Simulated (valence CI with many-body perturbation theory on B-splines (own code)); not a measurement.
Results of a calculation; reference values are marked as such.
# Hyperfine factors and g values of Pa LII

Level of theory: relativistic CI+MBPT: four valence electrons over a frozen Dirac-Fock core [Kr], radial functions for each j: 9 s, 9 p, 10 d, 8 f, 5 g, 3 h, 1 i, with the one-electron correlation potential Σ1 (screened to all orders), the two-electron term Σ2, the three-electron term Σ3, Breit, model QED; selected single and double excitations, second order for the rest (own B-spline code, finite nucleus).

The last digits are not significant, and no measured levels were compared; by estimate large intervals hold to a few tenths of a per cent, small ones and those within an open d or f shell to about a per cent. The list stops below the first excitations out of the core. Only levels of the ground parity were solved; by the run's estimate the other parity begins above the list, which can be wrong where configurations are misplaced.

A/g_I is the dipole constant over the nuclear g factor μ/I (μ in nuclear magnetons, uniformly magnetised nucleus), B/Q the quadrupole constant per barn. Both hold the static response of the core; the bare values leave it out. Large factors of s and p1/2 electrons are usually good to 5 to 10 %; those of open d and f shells near neutrality can be off by tens of per cent, and small factors of p3/2, d and f electrons come from cancelling terms and can be off by a factor of two or in sign, in half-filled shells by more. B is blank for J = 1/2, where it vanishes, and for nearly pure S terms. Energies count from the lowest level. Levels with J = 0 are left out.

Levels are named by their leading jj configuration (3d3/2^4 stands for four electrons in 3d with j = 3/2), which in mixed levels can hold well under half, so a name can repeat and another be missing. Letters in brackets count levels of one name in rising energy.

```tsv
Level	E (cm⁻¹)	g	A/g_I (MHz)	A/g_I bare	B/Q (MHz/b)	B/Q bare
(4d3/2^3 4d5/2) J=1	403690	1.494	-7290	-5100	11000	10500
(4d3/2^3 4d5/2) J=4	457450	1.055	38100	38100	1840	1350
(4d3/2^3 4d5/2) J=2	470480	1.180	25700	26300	42400	41100
(4d3/2^3 4d5/2) J=3	483070	1.099	34400	34600	33900	32700
(4d3/2^2 4d5/2^2) J=2 [a]	843690	1.328	5910	7230	20700	20000
(4d3/2^2 4d5/2^2) J=4 [a]	860070	1.137	30000	30300	-17100	-16800
(4d3/2^2 4d5/2^2) J=3 [a]	865610	1.192	22900	23500	6230	5980
(4d3/2^2 4d5/2^2) J=5	883930	1.083	34100	34200	31900	30700
(4d3/2^2 4d5/2^2) J=6	899290	1.067	36600	36600	40900	39400
(4d3/2^2 4d5/2^2) J=1	903670	1.039	42000	41800	7120	6820
(4d3/2^2 4d5/2^2) J=3 [b]	915040	1.049	39900	39800	6680	6450
(4d3/2^2 4d5/2^2) J=4 [b]	921360	1.033	39300	39100	-7460	-7040
(4d3/2^2 4d5/2^2) J=2 [b]	927040	1.068	36200	36200	19900	19200
(4d3/2^2 4d5/2^2) J=2 [c]	979610	0.965	48500	48000	-6650	-6520
(4d3/2^2 4d5/2^2) J=4 [c]	1000100	1.173	26100	26700	60400	58400
(4d3/2^2 4d5/2^2) J=2 [d]	1054100	1.090	35700	35900	-26100	-25200
(4d3/2 4d5/2^3) J=4 [a]	1301400	1.180	23700	24300	-38300	-37200
(4d3/2 4d5/2^3) J=3 [a]	1305300	1.226	16700	17500	5080	5070
(4d3/2 4d5/2^3) J=1 [a]	1326400	1.053	31500	31300	15000	14300
(4d3/2 4d5/2^3) J=5	1335600	1.136	29200	29600	-24200	-23500
(4d3/2 4d5/2^3) J=6	1339700	1.086	33600	33600	48700	47300
(4d3/2 4d5/2^3) J=2	1367000	1.056	38600	38500	29700	28600
(4d3/2 4d5/2^3) J=3 [b]	1375700	1.086	34000	34000	6910	6940
(4d3/2 4d5/2^3) J=1 [b]	1434900	1.387	6140	7790	-26800	-25800
(4d3/2 4d5/2^3) J=3 [c]	1436800	1.056	37000	36900	50700	48800
(4d3/2 4d5/2^3) J=4 [b]	1440600	1.052	37300	37200	47500	46100
```

(1) Take the isotope of mass number 231, with I = 3/2, μ = 1.99 μN and Q = -1.72 b. What is the hyperfine structure of (4d3/2^2 4d5/2^2) J=4 [a]?

## Answers

(1) From the table A = 39800 MHz, B = 29400 MHz. Shifts from the centre of gravity in MHz: F = 5/2: -284000, F = 7/2: -165000, F = 9/2: 7040, F = 11/2: 246000.

Cost: the calculation behind this needed 3.3 min on one thread of Intel Xeon Platinum 8259CL (Skylake/Cascade Lake). The host was shared, so the time is rough.
